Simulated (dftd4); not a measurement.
C₂H₆Al₂F₄, singlet, at a GFN2-xTB geometry (such geometries of metal compounds can be far from the true shape); D4 for pbe0 in dftd4.

The dftd4 input:
```
$ dftd4 mol.xyz --func pbe0 --charge 0 --json dftd4.json --noedisp --property

# file mol.xyz
14

Al     1.25537555    -0.04520550     0.01841484
Al    -1.25542875     0.04521618     0.01430249
C     -0.08384632     1.75854606    -0.19075182
H      0.88234424     2.03687963     0.27891306
H     -0.80184652     2.46316570     0.25456678
H     -0.00085581     2.03168938    -1.24984540
F      1.95803689     0.04930675     1.50313152
F      2.19298523     0.17648401    -1.31401683
C      0.08446437    -1.75867018    -0.18932952
H     -0.88324881    -2.03669797     0.27737232
H      0.80101176    -2.46299805     0.25878191
H      0.00491839    -2.03250526    -1.24850878
F     -1.96291507    -0.04832707     1.49678753
F     -2.18870037    -0.17734453    -1.32102635
```

Write the output that dftd4 gives for this input, abridged.


```
                    ____  _____ _____     ____  _  _
      -------------|  _ \|  ___|_   _|---|  _ \| || |------------
     |             | | | | |_    | | ___ | | | | || |_           |
     |             | |_| |  _|   | ||___|| |_| |__   _|          |
     |             |____/|_|     |_|     |____/   |_|            |
     |             ===================================           |
     |            E. Caldeweyher, S. Ehlert & S. Grimme          |
     |          Mulliken Center for Theoretical Chemistry        |
     |                    University of Bonn                     |
      -----------------------------------------------------------

Rational (Becke-Johnson) damping: pbe0-D4-ATM
---------------------
  s6         1.0000
  s8         1.2007
  s9         1.0000
  a1         0.4009
  a2         5.0293
 alp        16.0000
--------------------

Atomic data, radii in Ångström:
------------------------------------------------------
   Z          R(cov)      r4/r2   hardness         EN
------------------------------------------------------
  13 Al       1.5067     2.9910     0.2635     1.6100
   6 C        1.0000     1.6431     0.4220     2.5500
   1 H        0.4267     1.0622     0.4726     2.2000
   9 F        0.8533     1.2638     0.6693     3.9800
------------------------------------------------------

Atomic reference systems (in atomic units):
----------------------------------------------------------------------------
   Z        #      CN     q+Z       C6(AA)   #      CN     q+Z       C6(AA)
----------------------------------------------------------------------------
  13 Al     1  0.0000 13.0000     552.5530   2  0.8657 13.0371     439.2396
            3  1.7326 13.0508     252.6789   4  2.6154 13.0529     148.1048
   6 C      1  0.0000  6.0000      49.3833   2  0.9189  5.8288      52.1688
            3  1.9079  5.8579      35.6972   4  2.8312  5.7775      35.8445
            5  3.7487  5.7435      28.6317   6  2.9183  5.8956      32.2504
            7  0.8556  6.2103      25.6194
   1 H      1  0.0000  1.0000       7.6362   2  0.8942  1.0000       3.0374
   9 F      1  0.0000  9.0000       9.7374   2  0.7408  8.7523      11.7796
----------------------------------------------------------------------------

Atomic properties (in atomic units):
----------------------------------------------------------------------------
     #    Z              CN          q      C6(AA)        C8(AA)   alpha(0)
----------------------------------------------------------------------------
     1   13 Al       3.9558     0.4393    135.1414    12952.0779    22.6373
     2   13 Al       3.9558     0.4393    135.1414    12952.0779    22.6373
     3    6 C        4.3117    -0.2275     27.9107      807.2256     7.5973
     4    1 H        1.0461     0.1219      1.5903       19.2239     1.9696
     5    1 H        0.9246     0.1217      1.5995       19.3349     1.9778
     6    1 H        0.9237     0.1229      1.5901       19.2217     1.9720
     7    9 F        0.6720    -0.2866     12.2349      209.3544     4.0312
     8    9 F        0.6720    -0.2918     12.2932      210.3522     4.0408
     9    6 C        4.3117    -0.2275     27.9107      807.2256     7.5973
    10    1 H        1.0461     0.1219      1.5903       19.2239     1.9696
    11    1 H        0.9246     0.1217      1.5995       19.3349     1.9778
    12    1 H        0.9237     0.1229      1.5901       19.2217     1.9720
    13    9 F        0.6720    -0.2866     12.2349      209.3544     4.0312
    14    9 F        0.6720    -0.2918     12.2932      210.3522     4.0408
----------------------------------------------------------------------------

Molecular properties (in atomic units):
----------------------------------------
 molecular C6                2935.5551
 molecular C8              130733.7501
----------------------------------------

Dispersion energy:      -1.0663441351089E-02 Eh

[Info] JSON dump of results written to 'dftd4.json'
```
